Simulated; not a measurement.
Gas-phase electronic energies from the program, PBE0-D4/def2-TZVP geometries. CBS: MP2 limit from def2 TZ/QZ plus the TZ coupled-cluster correction, frozen cores. This one scheme is used for every species. Functionals use def2-TZVPP. B3LYP here is the variant with VWN-RPA as its local correlation; programs differ in this. For Ge outer-core shells are correlated without core-valence functions, which leaves a few kJ/mol of doubt a bond. Scalar relativity is left out up to krypton. Each species was taken in one conformer, which may not be the lowest.

Reaction (redistribution): `CO[Si]Cl` + `[SH][GeH3]` → `[SiH]Cl` + `C[O][GeH2][SH]`

```
             level  ΔE (kcal/mol)
         r2SCAN-D4           33.2
          B3LYP-D4           33.0
               PBE           32.7
            r2SCAN           33.3
              PBE0           32.6
SCS-MP2/def2-TZVPP           31.0
   CCSD/def2-TZVPP           30.6
     HF/def2-QZVPP           31.0
```

Q: What does CCSD(T)/CBS give? (Best estimate.)

A: Computed: +31.7 kcal/mol. The listed levels differ from it by 1.5, 1.3, 1.0, 1.6, 0.9, -0.7, -1.1, -0.7 kcal/mol.

Largest T1 diagnostic among the species: 0.014.

CCSD(T)/CBS has its own doubt, a few kJ/mol and more with outer-core shells, so smaller differences from it don't rank the levels.

Wall-clock times of runs on species here (3 to 10 atoms): PBE0-D4/def2-TZVPP single point (4 runs), 0.91 to 4.9 s each; PBE0-D4/def2-TZVP vibrational analysis (3 runs), 11 to 85 s each. They ran on 2 threads of AMD EPYC 7R13 (where recorded). Some hosts were shared with other jobs. The program was a development build.
